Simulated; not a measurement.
Results of a calculation; reference values are marked as such.
All-electron atom: the xenon ion Xe4+ in [Kr] 4d10 5s2 5p2. Level of theory: Dirac Kohn-Sham, BLYP, spin-unpolarised, spherical densities, finite nucleus; open shells fill j = l - 1/2 first; Fermi nuclear charge, rms radius 4.7859 fm (a radial shooting solver on a logarithmic mesh with Libxc functionals).

Unscreened Slater integrals over Kohn-Sham orbitals (cm^-1). Large and small components are both included. Empty in this configuration: 5p3/2.

integral,value
"F0(5p1/2,5p1/2)",103640
"F0(5p1/2,5s1/2)",108850
"G1(5p1/2,5s1/2)",74607
"F0(5p1/2,4d5/2)",127730
"G3(5p1/2,4d5/2)",12025
"F0(5p1/2,4d3/2)",127950
"G1(5p1/2,4d3/2)",12448
"F0(5p1/2,5p3/2)",101900
"G2(5p1/2,5p3/2)",55297
"F0(5s1/2,5s1/2)",115210
"F0(5s1/2,4d5/2)",139610
"G2(5s1/2,4d5/2)",17650
"F0(5s1/2,4d3/2)",139880
"G2(5s1/2,4d3/2)",17105
"F0(5s1/2,5p3/2)",106740
"G1(5s1/2,5p3/2)",71314
"F0(4d5/2,4d5/2)",226210
"F2(4d5/2,4d5/2)",114830
"F4(4d5/2,4d5/2)",76404
"F0(4d5/2,4d3/2)",227560
"F2(4d5/2,4d3/2)",115470
"G2(4d5/2,4d3/2)",115340
"G4(4d5/2,4d3/2)",76755
"F0(4d5/2,5p3/2)",124110
"F2(4d5/2,5p3/2)",36807
"G1(4d5/2,5p3/2)",11346
"G3(4d5/2,5p3/2)",10849
"F0(4d3/2,4d3/2)",228940
"F2(4d3/2,4d3/2)",116150
"F0(4d3/2,5p3/2)",124310
"F2(4d3/2,5p3/2)",36407
"G1(4d3/2,5p3/2)",11022
"G3(4d3/2,5p3/2)",10598
"F0(5p3/2,5p3/2)",100280
"F2(5p3/2,5p3/2)",54675

Timing: the run behind this took 0.13 s of wall time on one thread of Arm Neoverse V2. The host was shared with other jobs.
